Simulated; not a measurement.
`OCB(O)O` + `NBO` → `OBNCO` + `OBO`  (substitution at a C–B bond)

Computed with an electronic-structure code on PBE0-D4/def2-TZVP structures; ΔE is electronic, products minus reactants. CCSD(T)/CBS is the MP2 limit (def2-TZVPP, def2-QZVPP) plus CCSD(T) − MP2 in def2-TZVPP, frozen cores. This one scheme is used for every species. Functionals use def2-TZVPP. B3LYP here is the variant with VWN-RPA as its local correlation; programs differ in this. One conformer a species, not always the lowest.

Problem. Is it downhill or uphill in electronic energy at CCSD(T)/CBS, and by how much? (Estimate.)

Solution. Computed: Uphill: ΔE = +54.9 kJ/mol.

Problem. What do these levels give: PBE0-D4, B3LYP-D4, ωB97X-V, SCS-MP2/def2-TZVPP, SCS-MP2/def2-QZVPP, HF/CBS(def2)? (An estimate is asked.)

Solution. The calculation gave: PBE0-D4 54.2, B3LYP-D4 52.7, ωB97X-V 52.9, SCS-MP2/def2-TZVPP 50.3, SCS-MP2/def2-QZVPP 52.0, HF/CBS(def2) 50.1 kJ/mol.

Largest T1 diagnostic among the species: 0.013.

Wall times of runs on species here (6 to 11 atoms): PBE0-D4/def2-TZVPP single point (4 runs), 1.8 to 4.9 s each on 2 to 4 threads; PBE0-D4/def2-TZVP vibrational analysis, 62 s on 2 threads. They ran on AMD EPYC 7R13 or Intel Xeon Platinum 8259CL (where recorded). Some hosts were shared, and the program was a development build.
